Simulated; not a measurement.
Results of a calculation; reference values are marked as such.
Problem. The thorium ion Th43+, configuration [Kr] 4d10 4f1. Level of theory: scalar-relativistic Kohn-Sham, LB94 model potential, spin-polarised, spherical densities, finite nucleus; open shells are filled with parallel spins first (spin-orbit coupling, left out, can overturn this in heavy ions); Fermi nuclear charge, rms radius 5.7848 fm (a radial shooting solver on a logarithmic mesh with Libxc functionals). Some entries of the table are withheld. Estimate them.

orbital  occ.  eigenvalue (hartree)  <r> (bohr)  <1/r> (bohr^-1)
1s down     1             -4121.145     0.01408            118.0
1s up       1             -4121.145     0.01408            118.0
2s down     1             -821.7541     0.05915            27.81
2s up       1             -821.7519     0.05915            27.81
2p down     3             -699.6716     0.05477            23.53
2p up       3             -699.6697     0.05477            23.53
3s up       1             -257.8359      0.1518            10.33
3s down     1             -257.8309      0.1517            10.33
3p up       3             -223.6089      0.1550            9.124
3p down     3             -223.6002      0.1550            9.126
3d up       5             -193.1141      0.1407            8.481
3d down     5             -193.1097      0.1407            8.483
4s up       1                   (1)      0.3141            4.782
4s down     1                   (2)      0.3142            4.780
4p up       3             -97.81118      0.3310            4.304
4p down     3             -97.72981      0.3311            4.302
4d up       5             -85.91380      0.3323            3.991
4d down     5             -85.83370      0.3324            3.989
4f up       1             -74.54529      0.3081            3.748
4f down     0             -74.46900      0.3081            3.748

Solution. 
(1) 4s up eigenvalue (hartree): -109.8588
(2) 4s down eigenvalue (hartree): -109.7719

Run time: the calculation behind this needed 0.21 s of wall time on one thread (processor not recorded).
